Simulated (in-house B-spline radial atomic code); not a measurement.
Successive ionisation energies of rutherfordium; each step leads to the configuration of the next row (after the last: [Ar] 3d10 4s2 4p2). NIST's values go from ground level to ground level; the uncertainty of those that are theory runs from under 0.1 % in few-electron ions to several per cent in heavy many-electron ones. Computed with a B-spline radial code for spherical atoms: non-relativistic Hartree-Fock, average of the configuration, point nuclei.

For ions that NIST doesn't list, the configuration is carried over from the isoelectronic series.

This level leaves out relativity, spin-orbit splitting included, which matters for heavy ions.

| ion | configuration | ionisation energy (eV) | tabulated value (eV) | tabulated kind | computed minus tabulated (eV) | highest orbital | largest mean radius (bohr) |
| --- | --- | --- | --- | --- | --- | --- | --- |
| Rf57+ | [Kr] 4d10 4f1 | 3436.2 | - | - | - | 4f | 0.28965 |
| Rf58+ | [Kr] 4d10 | 3870.4 | 3857 | tabulated theory | 13 | 4d | 0.28847 |
| Rf59+ | [Kr] 4d9 | 3954.7 | 3938 | tabulated theory | 17 | 4d | 0.28751 |
| Rf60+ | [Kr] 4d8 | 4039.5 | 4025 | tabulated theory | 15 | 4d | 0.28656 |
| Rf61+ | [Kr] 4d7 | ? | ? | tabulated theory | ? | ? | ? |
| Rf62+ | [Kr] 4d6 | 4211.1 | 4203 | tabulated theory | 8 | 4d | 0.28467 |
| Rf63+ | [Kr] 4d5 | ? | ? | tabulated theory | ? | ? | ? |
| Rf64+ | [Kr] 4d4 | 4384.9 | 4489 | tabulated theory | -104 | 4d | 0.28279 |
| Rf65+ | [Kr] 4d3 | 4472.7 | 4580 | tabulated theory | -107 | 4d | 0.28187 |
| Rf66+ | [Kr] 4d2 | 4561.1 | 4670 | tabulated theory | -109 | 4d | 0.28094 |
| Rf67+ | [Kr] 4d1 | ? | ? | tabulated theory | ? | ? | ? |
| Rf68+ | [Ar] 3d10 4s2 4p6 | 4986.0 | 5130 | tabulated theory | -144 | 4p | 0.27911 |
| Rf69+ | [Ar] 3d10 4s2 4p5 | 5070.2 | 5210 | tabulated theory | -140 | 4p | 0.27834 |
| Rf70+ | [Ar] 3d10 4s2 4p4 | 5154.9 | 5300 | tabulated theory | -145 | 4p | 0.27758 |
| Rf71+ | [Ar] 3d10 4s2 4p3 | 5240.0 | 5390 | tabulated theory | -150 | 4p | 0.27681 |

Q: Fill in the row of Rf61+.

A: ionisation energy (eV): 4125.0; tabulated value (eV): 4116; computed minus tabulated (eV): 9; highest orbital: 4d; largest mean radius (bohr): 0.28561.

Q: Fill in the row of Rf63+.

A: ionisation energy (eV): 4297.7; tabulated value (eV): 4287; computed minus tabulated (eV): 11; highest orbital: 4d; largest mean radius (bohr): 0.28373.

Q: Fill in the row of Rf67+.

A: ionisation energy (eV): 4650.1; tabulated value (eV): 4760; computed minus tabulated (eV): -110; highest orbital: 4d; largest mean radius (bohr): 0.28002.

Cost: 16 timed runs behind this took 0.04 to 0.08 s of wall time each (median 0.07 s), on one thread (processor not recorded).
